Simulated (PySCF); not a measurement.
**Assigning NMR signals**

Atom-mapped SMILES (the numbers label the heavy atoms): `[CH:1]#[C:2][CH2:3][SiH3:4]` (H(Xn): hydrogen on atom n).

- shieldings: GIAO PBE0/pcSseg-1
- structure optimised with GFN2-xTB
- run in PySCF 2.14
- a single conformation, non-relativistic, fast rotation and ring inversion assumed for equivalent nuclei, no solvent model

Scale: ¹³C and ¹H against TMS (reference shieldings calculated alike).

Task: Assign these signals to the numbered atoms. ¹³C{¹H} NMR (computed): δ 85.8, 73.3, -0.5.

Result: 
85.8 → C2, alkyne carbon: sp carbons lie upfield of alkene carbons because the cylindrical π system leaves one tensor component strongly shielded
73.3 → C1, terminal alkyne carbon: sp carbons lie upfield of alkene carbons because the cylindrical π system leaves one tensor component strongly shielded
-0.5 → C3, propargylic sp3 CH2 bonded to Si: an electropositive neighbour leaves it electron-rich and shielded

Task: Assign these signals to the numbered atoms. ¹H NMR (400 MHz, computed): δ 3.98 (t, 3H), 1.81 (m, 2H), 1.29 (t, 1H).

Result: 
| δ (ppm) | atoms | environment | reason |
| --- | --- | --- | --- |
| 3.98 | H(Si4) | hydrogen on a silicon bonded to C | – |
| 1.81 | H(C3) | hydrogen on a propargylic sp3 CH2 bonded to Si | – |
| 1.29 | H(C1) | hydrogen on a terminal alkyne carbon | it lies on the axis of the triple bond, in its shielding cone |

Shifts are as computed. Against solution values, carbons near 30 ppm lie about +3 ppm off and those near 130 ppm about +5 ppm. Of 1211 compounds with measured shifts, 218 miss one by over three times the rms of a fit or turn the order of signals round; such compounds aren't used in these exercises. No couplings were computed; multiplicities are counted from neighbouring protons, with m where these are inequivalent, close in shift, in a saturated or five-membered ring or joined by F or P, and br s for small geminal =CH2 splittings.

Cost: the PBE0/pcSseg-1 NMR shielding run behind this (10 atoms in its input) needed 24 s of wall time on one thread (processor not recorded).
